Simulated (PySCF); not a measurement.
# How methods differ on the ionisation energy of Am(66+)

Am(66+) [Ar] 3d10 4s1 [4s1/2^1, M_J = 1/2] → Am(67+) [Ar] 3d10, as a difference of total energies. Calculation: PySCF 2.14, in an uncontracted even-tempered set (15 s from 13 bohr⁻², ratio 2.8; 13 p from 17 bohr⁻², ratio 2.8; 8 d from 29 bohr⁻², ratio 2.8; 4 f from 64 bohr⁻², ratio 3); the two-component X2C-1e Hamiltonian. Correlated levels: [Ne] frozen; the 70 highest virtual spinors dropped. "Screened" scales the spin-orbit matrix elements by Boettger's factors to mimic the two-electron term; Breit and QED terms are absent.

```
                    method  ionisation energy (eV)
           GHF (spin-free)                  5023.0
          GMP2 (spin-free)                  5024.4
 GHF (screened spin-orbit)                  5021.3
GMP2 (screened spin-orbit)                  5022.7
```

Breit and QED terms and the two-electron picture change are absent.

For comparison: 5050 ± 40 eV (theoretical estimate listed by NIST; NIST Atomic Spectra Database, ionization energies).
